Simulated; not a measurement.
The numbers below are computed, except where a source is named.
The plutonium ion Pu+, 93 electrons, occupied as [Rn] 5f6 7s1 (the NIST ground configuration). Code: a radial shooting solver on a logarithmic mesh with Libxc functionals. Model: Dirac Kohn-Sham, PBE, spin-unpolarised, spherical densities, finite nucleus; open shells fill j = l - 1/2 first; Fermi nuclear charge, rms radius 5.8948 fm.

Spin-orbit splittings of the eigenvalues, e(l+1/2) - e(l-1/2), with zeta = 2 splitting/(2l+1) and mean radii in bohr:

| shell | occ. | splitting (eV) | zeta (eV) | <r> j=l-1/2 | <r> j=l+1/2 |
|---|---|---|---|---|---|
| 2p | 6 | 4261 | 2841 | 0.04413 | 0.05463 |
| 3p | 6 | 987.2 | 658.2 | 0.1336 | 0.1525 |
| 3d | 10 | 198.0 | 79.19 | 0.1313 | 0.1369 |
| 4p | 6 | 260.2 | 173.4 | 0.3070 | 0.3440 |
| 4d | 10 | 47.54 | 19.02 | 0.3398 | 0.3508 |
| 4f | 14 | 12.62 | 3.606 | 0.3379 | 0.3433 |
| 5p | 6 | 63.09 | 42.06 | 0.6643 | 0.7439 |
| 5d | 10 | 9.371 | 3.748 | 0.8289 | 0.8571 |
| 5f | 6 | 1.003 | 0.2866 | 1.403 | 1.464 |
| 6p | 6 | 9.802 | 6.535 | 1.597 | 1.853 |
| 6d | 0 | 0.5310 | 0.2124 | 3.005 | 3.180 |
| 7p | 0 | 0.8966 | 0.5978 | 4.698 | 5.335 |

The calculation behind this took 0.23 s (wall time) on one thread (processor not recorded).
